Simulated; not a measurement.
Relaxation of C₂H₄SSi (8 atoms, charge 0, multiplicity 1), to a largest force component of 0.015 eV/Å in at most 40 steps.

Level of theory: RKS r2SCAN/def2-SVP.

```xyz
8
Properties=species:S:1:pos:R:3
C -0.029 1.627 -0.378
C -0.023 0.150 -0.519
Si 0.411 -1.135 0.510
S 0.542 -3.258 0.777
H -0.463 2.025 -1.296
H -0.637 1.977 0.457
H 0.974 2.043 -0.277
H -0.775 -3.431 0.725
```

Problem. Where does it end, and by what steps?

Solution. The forces met the threshold. After 27 steps the energy has fallen by 0.462 eV; S4 moved furthest, 1.16 Å.

```
step  energy less start (eV)  largest force component (eV/Å)  accepted
   0                  0.0000                           1.081       yes
   1                 -0.1328                           0.667       yes
   2                 -0.1962                           1.270       yes
   3                 -0.2418                           0.912       yes
   4                 -0.2433                           0.719       yes
   5                 -0.1680                           1.076        no
   6                 -0.2799                           0.169       yes
   7                 -0.2923                           0.150       yes
   8                 -0.3101                           0.593       yes
   9                 -0.3297                           0.895       yes
  10                 -0.3988                           0.489       yes
  11                 -0.4423                           0.440       yes
  12                 -0.4517                           0.249       yes
  13                 -0.4338                           0.328        no
  14                 -0.4552                           0.053       yes
  15                 -0.4553                           0.038       yes
  16                 -0.4547                           0.141        no
  17                 -0.4556                           0.020       yes
  18                 -0.4561                           0.088       yes
  19                 -0.4560                           0.195        no
  20                 -0.4568                           0.043       yes
  21                 -0.4592                           0.023       yes
  22                 -0.4601                           0.207       yes
  23                 -0.4611                           0.094       yes
  24                 -0.4617                           0.079       yes
  25                 -0.4622                           0.034       yes
  26                 -0.4622                           0.037        no
  27                 -0.4624                           0.009       yes
```

```xyz
8
Properties=species:S:1:pos:R:3
C 0.037 1.634 -0.358
C 0.023 0.238 0.016
Si 0.117 -1.141 0.974
S -0.205 -2.992 -0.072
H -0.197 1.641 -1.445
H -0.750 2.249 0.117
H 1.018 2.133 -0.260
H -0.043 -3.762 1.029
```

Time of the run: 110 s on 2 CPU threads of a shared host.
